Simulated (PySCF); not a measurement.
**Ce(CN)3 relaxed at several levels**

Computed with PySCF 2.14.0, def2-SVP on the ligands, density fitting, scalar-relativistic core potentials, no spin-orbit coupling, vacuum. Each row is relaxed at its own level from the same template. Distances are means of the shortest metal–ligand contacts, charges and spins Mulliken's; removal energies are rigid, with the ligand's formal charge and no counterpoise, so too large; for an anion taken off a cation in vacuum most of it is the attraction of opposite charges, and multiply charged cations can part far more cheaply with an electron moved from ligand to metal. lcecp potentials hold a fixed number of 4f electrons in the core, out of states, spins and gaps.

| level | basis on the metal | point group | M–CN (Å) | charge on M (e) | removal of one CN (eV) | unstable modes (below −25 cm⁻¹) |
| --- | --- | --- | --- | --- | --- | --- |
| PBE0 | lcecp-1-SVP with ECP47 | D3h | 2.461 | 1.49 | 8.46 | 1 (soft) |

Question: What does the calculation give for BP86, lcecp-1-SVP with ECP47?

Answer: point group: D3h, M–CN (Å): 2.464, charge on M (e): 1.31, removal of one CN (eV): 8.39, unstable modes (below −25 cm⁻¹): 1 (soft).
```xyz
7

Ce    0.0000    0.0000    0.0000
C     2.4641    0.0000    0.0000
N     3.6460    0.0000    0.0000
C    -1.2321    2.1340    0.0000
N    -1.8230    3.1576    0.0000
C    -1.2321   -2.1340    0.0000
N    -1.8230   -3.1576    0.0000
```

Members with unstable modes aren't minima as they stand: saddle points kept by symmetry or, where the modes are soft, flat surfaces and noise. One start shape was tried for each, so a minimum needn't be the lowest isomer.

Timing: 8 timed runs behind this (inputs of 7 atoms) took 1.1 to 53 s of wall time each (median 23 s), on 2 threads of Arm Neoverse V1 or Intel Xeon Platinum 8488C (Sapphire Rapids). The hosts were shared with other jobs, which can slow a run.
